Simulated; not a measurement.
Values are calculated unless marked as measured or tabulated.
All-electron atom: Mn2+ in [Ar] 3d5 (the NIST ground configuration). Code: a radial shooting solver on a logarithmic mesh with Libxc functionals. Model: scalar-relativistic Kohn-Sham, r2SCAN, spin-polarised, spherical densities, finite nucleus; open shells are filled with parallel spins first; meta-GGA in the generalised Kohn-Sham scheme; Fermi nuclear charge, rms radius 3.7057 fm.

Local quantities along the radius. ELF = 1/(1 + alpha^2) is the electron localisation function; alpha = (tau - tau_W)/tau_unif compares the Pauli kinetic energy density with that of the uniform gas (summed over spins); r v_xc is r times the local exchange-correlation potential of spin up (hartree bohr, multiplicative part alone); s = |grad rho|/(2 (3 pi^2)^(1/3) rho^(4/3)) is the reduced gradient; -r V(r) is the screened charge that the Kohn-Sham potential of spin up presents (atomic units). tau is taken from the large components.

r (bohr)    ELF    alpha   r v_xc       s  -r V(r)
0.004743  1.000  0.01754  -0.1477  0.4429    24.63
0.006078  1.000  0.01902  -0.1764  0.4416    24.51
0.007726  1.000  0.02115  -0.2100  0.4451    24.37
0.009901  0.999  0.02445  -0.2515  0.4542    24.18
0.01269   0.999  0.02955  -0.3003  0.4696    23.94
0.01613   0.999  0.03743  -0.3541  0.4917    23.65
0.02067   0.997  0.05122  -0.4158  0.5242    23.27
0.02628   0.994  0.07539  -0.4798  0.5673    22.82
0.03367   0.985   0.1247  -0.5492  0.6267    22.26
0.04315   0.949   0.2326  -0.6228  0.7005    21.59
0.05485   0.819   0.4700  -0.6704  0.7703    20.80
0.07029   0.509   0.9814  -0.5544  0.7796    19.70
0.08936   0.290    1.565  -0.5785  0.6275    18.62
0.1145    0.329    1.427  -0.6804  0.3780    17.40
0.1467    0.590   0.8335  -0.8898  0.2936    16.13
0.1865    0.788   0.5191  -0.9964  0.3771    14.69
0.239     0.827   0.4566   -1.056  0.5497    13.12
0.3039    0.662   0.7152  -0.9732  0.7644    11.51
0.3894    0.227    1.845  -0.8027  0.7899    9.777
0.499     0.225    1.856  -0.8527  0.3122    8.205
0.6344    0.631   0.7641   -1.236  0.2338    6.986
0.8129    0.799   0.5021   -1.331  0.4218    5.583
1.033     0.768   0.5503   -1.311  0.6571    4.481
1.324     0.594   0.8276   -1.145  0.9857    3.644
1.697     0.310    1.490  -0.8145   1.471    2.991
2.157     0.115    2.773  -0.5689   2.209    2.622
2.765     0.031    5.609  -0.4234   3.684    2.435
3.514     0.005    13.75  -0.2782   7.140    2.280
4.504     0.000    50.72  -0.1383   17.50    2.139

On this mesh the ELF has minima near r = 0.10, 0.44 bohr, which separate the shells, and maxima near 0.24 (0.83), 0.92 (0.80).

The run behind this took 0.12 s of wall time on one thread (processor not recorded).
